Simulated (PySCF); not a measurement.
Vertical excitation energies

Species: C6H4FNO2.
SMILES: `O=[N+]([O-])c1cccc(F)c1`

Method: TDDFT PBE0/def2-SVPD, vertical, gas phase, core orbitals frozen in the response in PySCF. Geometry: GFN2-xTB; no solvent, vibrations or thermal averaging. Torsions of this conformer, `[O:1]=[N+:2]([O-:3])[c:4]1[cH:5][cH:6][cH:7][c:8]([F:9])[cH:10]1`: O1–N2–C4–C5 180°.

```
state  E (eV)  ν̃ (cm⁻¹)       f  symmetry  main configurations (H = HOMO, L = LUMO)
   S1    3.92      31600  0.0000         –                               H-2→L (96%)
   S2    4.34      34990   0.035        A′                                 H→L (93%)
   S3    4.46      36000  0.0003         –                               H-3→L (96%)
   S4    4.99      40270   0.192        A′                               H-1→L (91%)
   S5    6.10      49170   0.020        A′   H-4→L (43%), H→L+1 (21%), H-1→L+1 (18%)
   S6    6.21      50100   0.084        A′     H-4→L (50%), H→L+1 (19%), H→L+2 (16%)
   S7    6.67      53770   0.205        A′   H→L+1 (40%), H-1→L+1 (29%), H→L+2 (22%)
   S8    6.77      54600  0.0000         –                             H-2→L+1 (94%)
```

Triplets (Tamm–Dancoff): T1 3.33 eV, H-4→L (63%), H→L (29%); T2 3.41 eV, H-2→L (93%); T3 3.55 eV, H→L (42%), H-1→L (31%), H-4→L (15%).

The lowest singlet comes at 316 nm (378 kJ/mol) in the ultraviolet; it is dark (f under 0.0005); its leading configuration is HOMO-2→LUMO (96%). The most intense listed level is S7 at 6.67 eV (186 nm, f = 0.205), 2.75 eV above S1. Löwdin shares by element: HOMO carbon 55% or more, fluorine 12% (atoms not listed hold the other 33%); LUMO oxygen 38%, nitrogen 23%, carbon 9% or more (atoms not listed hold the other 30%). Orbital energies (eV): HOMO-3 -9.43, HOMO-2 -8.95, HOMO-1 -8.64, HOMO -8.14, LUMO -2.91, LUMO+1 -1.11, LUMO+2 -0.34. Weighted by f, the mean energy of these states is 5.82 eV. The listed states span 2.85 eV, and the widest gap between neighbours is 1.10 eV (S4 to S5). Symmetry labels in Cs follow from the direction of the transition dipole and are given only for states with f of 0.002 or more. Only the lowest 8 singlets were computed, as vertical energies without vibronic structure.

Cost: the TDDFT PBE0/def2-SVPD run behind this (14 atoms in its input) took 39 s of wall time on one thread (processor not recorded).
